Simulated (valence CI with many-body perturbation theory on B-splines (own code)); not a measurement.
**Forbidden lines of Th48+**

Computed by relativistic CI+MBPT: six valence electrons over a frozen Dirac-Fock core [Kr], a basis of 7 s, 7 p, 8 d, 6 f, 4 g, 1 h functions for each j, with the one-electron correlation potential Σ1, the two-electron term Σ2, the three-electron term Σ3, Breit, model QED; selected CI, second order for the rest, scaled by the run's own slope (own B-spline code, finite nucleus).

No measured spectrum was set against this ion. As an estimate, large intervals hold to a few tenths of a per cent, small ones and those within an open d or f shell to about a per cent. Among the levels kept, up to 660 cm⁻¹ of a level comes from second order outside the variational space, and about a tenth of that is noise between levels of different J, which matters for small intervals. The list stops below the first excitations out of the core. Only levels of the ground parity were solved; by the run's estimate the other parity begins above the list, which can be wrong where configurations are misplaced.

Lines 51 to 100 of 108 in falling wavelength, among levels below 1431300 cm⁻¹, chosen from the decays that carry over 1 % of a level's rate. Wavelengths and rates use the calculated energies. Electric multipoles are in the length gauge with retardation, E1 and E2 with the static RPA response of the core. M1 uses the relativistic operator with retardation. Weak lines are less certain than strong ones. Lines between different terms over intervals too small for the method are left out, as are lines whose strength nearly cancels. The highest levels of a list are the least certain.

Levels are named by their leading jj configuration (3d3/2^4 stands for four electrons in 3d with j = 3/2), which in mixed levels can hold well under half, so a name can repeat and another be missing. Letters in brackets count levels of one name in rising energy.

```
λ vac (nm)                      Upper                      Lower  Type   A (s⁻¹)  Branch %
     24.39        (4d3/2 4d5/2^5) J=4  (4d3/2^2 4d5/2^4) J=3 [b]    M1  4.67e+05      15.7
     24.35  (4d3/2^2 4d5/2^4) J=2 [c]  (4d3/2^3 4d5/2^3) J=1 [b]    M1  3.26e+05      17.2
     24.20      (4d3/2^3 4d5/2^3) J=5      (4d3/2^4 4d5/2^2) J=4    M1  2.62e+05      99.6
     24.18  (4d3/2^2 4d5/2^4) J=4 [b]  (4d3/2^3 4d5/2^3) J=3 [b]    M1  1.80e+05      17.0
     24.04  (4d3/2^3 4d5/2^3) J=3 [b]      (4d3/2^4 4d5/2^2) J=2    M1  1.16e+05      24.1
     24.03      (4d3/2^3 4d5/2^3) J=6      (4d3/2^4 4d5/2^2) J=4    E2  9.97e+01      99.9
     24.01        (4d3/2 4d5/2^5) J=1  (4d3/2^2 4d5/2^4) J=0 [a]    M1  9.05e+05      20.5
     24.00  (4d3/2^2 4d5/2^4) J=2 [b]  (4d3/2^3 4d5/2^3) J=3 [b]    M1  3.39e+05      28.2
     23.95      (4d3/2^2 4d5/2^4) J=6      (4d3/2^3 4d5/2^3) J=6    M1  5.23e+05      69.8
     23.82  (4d3/2^2 4d5/2^4) J=4 [a]  (4d3/2^3 4d5/2^3) J=4 [a]    M1  1.74e+06      79.6
     23.78      (4d3/2^2 4d5/2^4) J=6      (4d3/2^3 4d5/2^3) J=5    M1  2.25e+05      30.1
     23.76        (4d3/2 4d5/2^5) J=3  (4d3/2^2 4d5/2^4) J=4 [b]    M1  3.34e+05      12.3
     23.73  (4d3/2^2 4d5/2^4) J=4 [c]  (4d3/2^3 4d5/2^3) J=3 [c]    M1  5.18e+05      44.5
     23.58  (4d3/2^2 4d5/2^4) J=2 [b]  (4d3/2^3 4d5/2^3) J=2 [a]    M1  5.95e+05      49.5
     23.47  (4d3/2^2 4d5/2^4) J=4 [c]  (4d3/2^3 4d5/2^3) J=4 [b]    M1  3.91e+05      33.6
     23.45        (4d3/2 4d5/2^5) J=2      (4d3/2^2 4d5/2^4) J=1    M1  7.87e+05      27.5
     23.38        (4d3/2 4d5/2^5) J=1  (4d3/2^2 4d5/2^4) J=2 [a]    M1  3.46e+06      78.6
     23.31  (4d3/2^2 4d5/2^4) J=3 [a]  (4d3/2^3 4d5/2^3) J=4 [a]    M1  7.15e+05      34.7
     23.06  (4d3/2^2 4d5/2^4) J=3 [a]  (4d3/2^3 4d5/2^3) J=3 [a]    M1  8.53e+05      41.4
     23.00        (4d3/2 4d5/2^5) J=4      (4d3/2^2 4d5/2^4) J=5    M1  9.24e+05      31.1
     22.79        (4d3/2 4d5/2^5) J=3  (4d3/2^2 4d5/2^4) J=3 [b]    M1  2.93e+05      10.8
     22.78      (4d3/2^2 4d5/2^4) J=5  (4d3/2^3 4d5/2^3) J=4 [a]    M1  7.30e+04       5.7
     22.39  (4d3/2^3 4d5/2^3) J=3 [b]      (4d3/2^4 4d5/2^2) J=4    M1  3.60e+05      75.0
     22.37  (4d3/2^2 4d5/2^4) J=4 [b]      (4d3/2^3 4d5/2^3) J=5    M1  7.20e+05      67.8
     22.37      (4d3/2^3 4d5/2^3) J=0      (4d3/2^4 4d5/2^2) J=2    E2  5.10e+03      41.6
     22.11      (4d3/2^2 4d5/2^4) J=1  (4d3/2^3 4d5/2^3) J=1 [a]    M1  6.42e+05      36.7
     22.02        (4d3/2 4d5/2^5) J=4  (4d3/2^2 4d5/2^4) J=4 [a]    M1  1.54e+06      52.0
     21.56  (4d3/2^2 4d5/2^4) J=3 [b]  (4d3/2^3 4d5/2^3) J=4 [a]    M1  1.18e+05       8.3
     21.52  (4d3/2^2 4d5/2^4) J=2 [c]  (4d3/2^3 4d5/2^3) J=3 [b]    M1  6.91e+04       3.7
     21.51        (4d3/2 4d5/2^5) J=2  (4d3/2^2 4d5/2^4) J=3 [a]    M1  1.03e+06      36.0
     21.29  (4d3/2^2 4d5/2^4) J=2 [b]  (4d3/2^3 4d5/2^3) J=1 [a]    M1  2.29e+04       1.9
     21.28  (4d3/2^3 4d5/2^3) J=1 [b]      (4d3/2^4 4d5/2^2) J=2    M1  4.40e+04       7.6
     21.19  (4d3/2^2 4d5/2^4) J=2 [c]  (4d3/2^3 4d5/2^3) J=2 [a]    M1  8.35e+04       4.4
     21.11        (4d3/2 4d5/2^5) J=3  (4d3/2^2 4d5/2^4) J=3 [a]    M1  1.00e+06      36.9
     21.02  (4d3/2^3 4d5/2^3) J=2 [b]      (4d3/2^4 4d5/2^2) J=2    M1  1.06e+05      91.6
     20.90  (4d3/2^3 4d5/2^3) J=3 [c]      (4d3/2^4 4d5/2^2) J=2    M1  1.66e+05      53.1
     20.71        (4d3/2 4d5/2^5) J=3  (4d3/2^2 4d5/2^4) J=4 [a]    M1  2.19e+05       8.0
     20.67  (4d3/2^2 4d5/2^4) J=4 [c]  (4d3/2^3 4d5/2^3) J=3 [b]    M1  1.59e+04       1.4
     20.56  (4d3/2^2 4d5/2^4) J=4 [b]  (4d3/2^3 4d5/2^3) J=3 [a]    M1  9.01e+04       8.5
     20.54  (4d3/2^2 4d5/2^4) J=2 [d]  (4d3/2^3 4d5/2^3) J=3 [c]    M1  2.81e+05      27.2
     20.43  (4d3/2^2 4d5/2^4) J=2 [b]  (4d3/2^3 4d5/2^3) J=3 [a]    M1  1.71e+05      14.2
     20.42  (4d3/2^2 4d5/2^4) J=2 [d]  (4d3/2^3 4d5/2^3) J=2 [b]    M1  5.87e+04       5.7
     20.18  (4d3/2^2 4d5/2^4) J=2 [d]  (4d3/2^3 4d5/2^3) J=1 [b]    M1  3.20e+05      30.9
     19.97        (4d3/2 4d5/2^5) J=2  (4d3/2^2 4d5/2^4) J=2 [a]    M1  3.76e+05      13.1
     19.83  (4d3/2^3 4d5/2^3) J=4 [b]      (4d3/2^4 4d5/2^2) J=4    M1  1.94e+04      79.5
     19.83  (4d3/2^3 4d5/2^3) J=4 [b]      (4d3/2^4 4d5/2^2) J=4    E2  1.23e+03       5.0
     19.75  (4d3/2^3 4d5/2^3) J=2 [b]      (4d3/2^4 4d5/2^2) J=4    E2  2.37e+03       2.0
     19.64  (4d3/2^3 4d5/2^3) J=3 [c]      (4d3/2^4 4d5/2^2) J=4    M1  1.44e+05      46.2
     19.62        (4d3/2 4d5/2^5) J=3  (4d3/2^2 4d5/2^4) J=2 [a]    M1  7.10e+04       2.6
     18.61  (4d3/2^2 4d5/2^4) J=2 [c]  (4d3/2^3 4d5/2^3) J=3 [a]    M1  1.55e+05       8.2
```

Cost: the calculation behind this took 20 min on one thread of Intel Xeon at 2.3 GHz. The host was shared, so the time is rough.
